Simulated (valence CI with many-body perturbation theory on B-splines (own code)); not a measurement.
# Og⁵³⁺: magnetic and hyperfine properties of the levels

Computed by configuration interaction combined with many-body perturbation theory (CI+MBPT): five valence electrons over a frozen Dirac-Fock core [Kr] 4d10 4f14, a basis of 11 s, 11 p, 10 d, 8 f, 5 g, 2 h functions for each j, with the one-electron correlation potential Σ1 (screened to all orders), the two-electron term Σ2, the three-electron term Σ3, Breit, model QED; selected single and double excitations, second order for the rest, scaled by the run's own slope (own B-spline code, finite nucleus).

No measured spectrum was set against this ion. As an estimate, large intervals hold to a few tenths of a per cent, small ones and those within an open d or f shell to about a per cent. The list stops below the first excitations out of the core. The start configuration was taken from a lighter ion of the sequence.

A/g_I is the dipole constant over the nuclear g factor μ/I (μ in nuclear magnetons, uniformly magnetised nucleus), B/Q the quadrupole constant per barn. Both hold the static response of the core; the bare values leave it out. Large factors of s and p1/2 electrons are usually good to 5 to 10 %; those of open d and f shells near neutrality can be off by tens of per cent, and small factors of p3/2, d and f electrons come from cancelling terms and can be off by a factor of two or in sign, in half-filled shells by more. B is blank for J = 1/2, where it vanishes, and for nearly pure S terms. Energies count from the lowest level.

Levels are named by their leading jj configuration (3d3/2^4 stands for four electrons in 3d with j = 3/2), which in mixed levels can hold well under half, so a name can repeat and another be missing.

```
                     Level  E (Ry)      g  A/g_I (MHz)  A/g_I bare  B/Q (MHz/b)  B/Q bare
(5s^2 5p1/2^2 5p3/2) J=3/2   0.000  1.334        96600       90600       266000    255000
(5s^2 5p1/2^2 5d3/2) J=3/2  13.988  0.790        56100       51900        52100     47500
(5s^2 5p1/2^2 5d5/2) J=5/2  18.994  1.197        16100       15400        34600     29800
(5s^2 5p1/2 5p3/2^2) J=3/2  28.096  1.462      -820000     -796000        14100     13600
(5s^2 5p1/2 5p3/2^2) J=5/2  28.421  1.194      1010000      977000          927       967
(5s^2 5p1/2 5p3/2^2) J=1/2  28.925  0.656      4680000     4530000
```

Run time: the calculation behind this took 2.7 min on one thread of Arm Neoverse N1. The host was shared with other jobs.
